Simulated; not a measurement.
Species: C₂H₄N₂, SMILES `N=CC=N` (charge 0, multiplicity 1).

**Question.** Give a relaxed geometry from the program with B3LYP-D3(BJ)/def2-TZVP.

**Answer.** This is not unique; one that fits is the end point of this relaxation (other conformers can exist; outside a Z-matrix the atoms follow the SMILES, hydrogens last).
Cartesian coordinates (Å) in one orientation:
```xyz
8

N      1.771    -0.293     0.481
C      0.520    -0.494     0.485
C     -0.520     0.495     0.123
N     -1.771     0.293     0.126
H      1.990     0.664     0.189
H      0.155    -1.482     0.779
H     -0.155     1.482    -0.172
H     -1.990    -0.664     0.418
```
